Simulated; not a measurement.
The numbers below are computed, except where a source is named.
All-electron atom: Bk XLIV in [Kr] 4d10 4f8 (the NIST ground configuration).

Code: a radial shooting solver on a logarithmic mesh with Libxc functionals. Model: Dirac Kohn-Sham, relativistic LDA (MacDonald-Vosko exchange, VWN5 correlation), spin-unpolarised, spherical densities, finite nucleus; open shells fill j = l - 1/2 first; Fermi nuclear charge, rms radius 5.82 fm (estimated from 0.836 A^(1/3) + 0.57 fm).

Energy parts (eV):
part                       energy
total                  -843746.89
kinetic                1064772.88
electron-nucleus      -2109606.71
Hartree                 210828.24
exchange-correlation     -9741.31

Orbitals (lengths in bohr, moments of r in powers of bohr; r(90%) holds 90 % of the orbital's charge):
| orbital | occ. | eigenvalue (eV) | r(90%) | <1/r> |
|---|---|---|---|---|
| 1s1/2 | 2 | -132392.0 | 0.0236 | 134.2 |
| 2s1/2 | 2 | -26666.42 | 0.0831 | 34.37 |
| 2p1/2 | 2 | -25861.27 | 0.0716 | 34.36 |
| 2p3/2 | 4 | -20944.77 | 0.0860 | 24.16 |
| 3s1/2 | 2 | -8114.286 | 0.201 | 12.49 |
| 3p1/2 | 2 | -7742.097 | 0.193 | 12.41 |
| 3p3/2 | 4 | -6582.413 | 0.219 | 9.701 |
| 3d3/2 | 4 | -5996.246 | 0.195 | 9.604 |
| 3d5/2 | 6 | -5766.080 | 0.202 | 9.086 |
| 4s1/2 | 2 | -3275.356 | 0.408 | 5.565 |
| 4p1/2 | 2 | -3103.954 | 0.407 | 5.473 |
| 4p3/2 | 4 | -2764.286 | 0.451 | 4.546 |
| 4d3/2 | 4 | -2494.065 | 0.447 | 4.407 |
| 4d5/2 | 6 | -2429.244 | 0.459 | 4.228 |
| 4f5/2 | 6 | -2084.508 | 0.434 | 4.031 |
| 4f7/2 | 2 | -2065.281 | 0.439 | 3.965 |

The highest occupied level is 4f7/2 at -2065.3 eV. Summed over all electrons, <r^2> = 3.078 bohr^2, which gives a Langevin (diamagnetic) susceptibility term of -2.44 x 10^-6 cm^3/mol. For comparison, the ionisation energy in NIST's Atomic Spectra Database is 2050 eV (theoretical). In exact Kohn-Sham theory the highest level is minus the ionisation energy, but local and semilocal functionals leave it too shallow, through self-interaction and a potential that decays too fast; potentials with the right tail come closer. The density falls to 0.001 e/bohr^3 at r = 0.93 bohr.

Beside tabulated values, note that spin-unpolarised runs miss the spin-polarisation part of the exchange energy of open shells.

Time and hardware: the run behind this took 0.1 s (wall time) on one thread (processor not recorded).
